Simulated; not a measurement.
Reactions of `[OH][Al]([O][SiH3])[O][SiH3]`.

Gas-phase electronic energies from the program, PBE0-D4/def2-TZVP geometries. CBS: MP2 limit from def2 TZ/QZ plus the TZ coupled-cluster correction, frozen cores. This one scheme is used for every species. DFT in def2-TZVPP. Elements past krypton have def2 core potentials. For As, In, Sn outer-core shells are correlated without core-valence functions, which leaves a few kJ/mol of doubt a bond. Scalar relativity is left out up to krypton. One conformer a species, not always the lowest.

```tsv
reaction	ωB97X-V (eV)
`[OH][Al]([O][SiH3])[O][SiH3]` + `C[O][SnH2][OH]` → `[SiH3][O][AlH][O][SiH3]` + `C[O][SnH]([OH])[OH]`	0.93
`[OH][Al]([O][SiH3])[O][SiH3]` + `[OH][Sn][F]` → `[F][Sn][O][SiH3]` + `[OH][Al]([OH])[O][SiH3]`	-0.05
`[OH][Al]([O][SiH3])[O][SiH3]` + `O[SiH2][SiH2]O` → `O[SiH2][SiH2]O[SiH3]` + `[OH][Al]([OH])[O][SiH3]`	0.06
`[OH][Al]([O][SiH3])[O][SiH3]` + `N=CCl` → `[SiH3]/N=C/Cl` + `[OH][Al]([OH])[O][SiH3]`	0.65
`[OH][Al]([O][SiH3])[O][SiH3]` + H₂O → `[OH][Al]([OH])[O][SiH3]` + silanol	0.22
`[OH][Al]([O][SiH3])[O][SiH3]` + `[OH][In]([Cl])[O][SiH3]` → `[SiH3][O][In]([Cl])[O][SiH3]` + `[OH][Al]([OH])[O][SiH3]`	0.08
`[OH][Al]([O][SiH3])[O][SiH3]` + `C[AsH]C` → `C[As](C)[SiH3]` + `[OH][Al]([OH])[O][SiH3]`	0.85
`[OH][Al]([O][SiH3])[O][SiH3]` + `OBS` → `OBS[SiH3]` + `[OH][Al]([OH])[O][SiH3]`	0.60
`[OH][Al]([O][SiH3])[O][SiH3]` + `[OH][In]([F])[SH]` → `[OH][Al]([F])[O][SiH3]` + `[OH][In]([SH])[O][SiH3]`	-0.05
```

Task: Give the CCSD(T)/CBS values in the same order. (Best estimate.)

Result: the program gave: 0.93, -0.05, 0.05, 0.64, 0.27, 0.07, 0.82, 0.58, -0.16 eV.

Largest T1 diagnostic: 0.018, for `[OH][Sn][F]`.

Wall-clock times of runs on species here (3 to 13 atoms): PBE0-D4/def2-TZVPP single point (22 runs), 0.2 to 18 s each; PBE0-D4/def2-TZVP vibrational analysis (17 runs), 0.8 s to 4.5 min each. They ran on 2 to 8 threads of various AMD EPYC, Arm Neoverse and Intel Xeon processors (where recorded). Some hosts were shared, so the times are rough. The program was a development build.
